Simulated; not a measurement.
Reactions of `N[SiH](O)Br`.

Isolated molecules relaxed with PBE0-D4/def2-TZVP; ΔE leaves out vibrations. CCSD(T)/CBS adds triple-zeta CCSD(T) − MP2 to the extrapolated MP2 energy (def2 sets, frozen cores). Functionals use def2-TZVPP. Elements past krypton have def2 core potentials. For Br, Ge, Sn outer-core shells are correlated without core-valence functions, which leaves a few kJ/mol of doubt a bond. Scalar relativity is left out up to krypton. Each species was taken in one conformer, which may not be the lowest.

```
                                                                            reaction  r2SCAN-D4 (kJ/mol)  PBE-D4 (kJ/mol)  HF/CBS(def2) (kJ/mol)  CCSD(T)/CBS(def2) (kJ/mol)
   `N[SiH](O)Br` + `[AlH2][O][SiH2][AlH2]` → `O[SiH](Br)[O][AlH2]` + `N[SiH2][AlH2]`                  -9               -8                    -10                         -10
`N[SiH](O)Br` + `C[O][Sn]([OH])([F])[F]` → `CO[SiH](N)Br` + `[OH][Sn]([OH])([F])[F]`                  -5               -5                     -5                          -4
             `N[SiH](O)Br` + `N[SiH2][O][GeH3]` → `N[SiH2]O[SiH](N)O` + `[GeH3][Br]`                 -77              -73                    -76                         -74
                   `N[SiH](O)Br` + `C[Si](F)(F)CO` → `N[SiH](Br)CO` + `C[Si](O)(F)F`                 -21              -20                    -19                         -21
                            `N[SiH](O)Br` + `CCN=C=CO` → `CC[Si](N)(O)Br` + `N=C=CO`                 -55              -53                    -40                         -54
                            `N[SiH](O)Br` + `N=C(F)C=O` → `N[Si](O)(F)Br` + `N=CC=O`                -176             -165                   -190                        -193
                     `N[SiH](O)Br` + `CB(N)O[SiH3]` → `C[SiH](N)O` + `NB(Br)O[SiH3]`                  26               25                     31                          25
```

Largest T1 diagnostic: 0.015, for `N=CC=O`.

Wall times of runs on species here (5 to 14 atoms): PBE-D4/def2-TZVPP single point (22 runs), 0.75 to 6.5 s each on 2 to 4 threads, plus one NVIDIA H100 GPU for 2 of the runs; PBE0-D4/def2-TZVP vibrational analysis (15 runs), 21 s to 3.4 min each on 2 to 4 threads, plus one NVIDIA H100 GPU for one of the runs. They ran on various AMD EPYC, Arm Neoverse and Intel Xeon processors (where recorded). Some hosts and some GPUs were shared, so the times are rough. The program was a development build.
